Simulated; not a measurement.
Md II, 100 electrons, occupied as [Xe] 4f14 5d10 5f13 6s1 6p6 7s2 (not the ground configuration).

Calculated with a radial shooting solver on a logarithmic mesh with Libxc functionals: Dirac Kohn-Sham, exchange-only B88, spin-unpolarised, spherical densities, finite nucleus; open shells fill j = l - 1/2 first; Fermi nuclear charge, rms radius 5.89 fm (estimated from 0.836 A^(1/3) + 0.57 fm).

Energy parts (hartree):
part                   energy
total             -35804.6095
kinetic            46421.4661
electron-nucleus  -94795.3502
Hartree            13136.6495
exchange            -567.3749

Orbitals (lengths in bohr, moments of r in powers of bohr; r(max) is where P^2 peaks):
\begin{tabular}{lrrrr}
orbital & occ. & eigenvalue (hartree) & r(max) & small-component weight \\ \hline
1s1/2 & 2 & -5357.575 & 0.006778 & 1.59e-01 \\
2s1/2 & 2 & -1038.315 & 0.04183 & 3.82e-02 \\
2p1/2 & 2 & -1006.275 & 0.02891 & 3.85e-02 \\
2p3/2 & 4 & -779.9066 & 0.03909 & 3.12e-02 \\
3s1/2 & 2 & -269.8565 & 0.1188 & 1.33e-02 \\
3p1/2 & 2 & -254.7929 & 0.1092 & 1.33e-02 \\
3p3/2 & 4 & -201.3763 & 0.1292 & 1.11e-02 \\
3d3/2 & 4 & -177.6473 & 0.09854 & 1.10e-02 \\
3d5/2 & 6 & -167.4642 & 0.1037 & 1.05e-02 \\
4s1/2 & 2 & -72.53346 & 0.2633 & 5.00e-03 \\
4p1/2 & 2 & -65.46641 & 0.2583 & 4.91e-03 \\
4p3/2 & 4 & -50.90170 & 0.2959 & 4.07e-03 \\
4d3/2 & 4 & -39.74606 & 0.2824 & 3.85e-03 \\
4d5/2 & 6 & -37.17554 & 0.2927 & 3.66e-03 \\
4f5/2 & 6 & -22.47120 & 0.2437 & 3.31e-03 \\
4f7/2 & 8 & -21.75294 & 0.2481 & 3.23e-03 \\
5s1/2 & 2 & -16.99564 & 0.5345 & 1.75e-03 \\
5p1/2 & 2 & -14.04900 & 0.5445 & 1.65e-03 \\
5p3/2 & 4 & -10.24336 & 0.6192 & 1.32e-03 \\
5d3/2 & 4 & -5.93097 & 0.6539 & 1.10e-03 \\
5d5/2 & 6 & -5.37046 & 0.6771 & 1.03e-03 \\
6s1/2 & 1 & -2.65846 & 1.118 & 4.26e-04 \\
6p1/2 & 2 & -1.76988 & 1.207 & 3.43e-04 \\
6p3/2 & 4 & -1.17378 & 1.424 & 2.35e-04 \\
5f5/2 & 6 & -0.64537 & 0.7960 & 5.65e-04 \\
5f7/2 & 7 & -0.56426 & 0.8132 & 5.34e-04 \\
7s1/2 & 2 & -0.38526 & 2.873 & 5.48e-05 \\
\end{tabular}

The highest occupied level is 7s1/2 at -10.483 eV. Summed over all electrons, <r^2> = 73.40 bohr^2, which gives a Langevin (diamagnetic) susceptibility term of -58.1 x 10^-6 cm^3/mol.

Time and hardware: the calculation behind this took 0.26 s of wall time on one thread (processor not recorded).
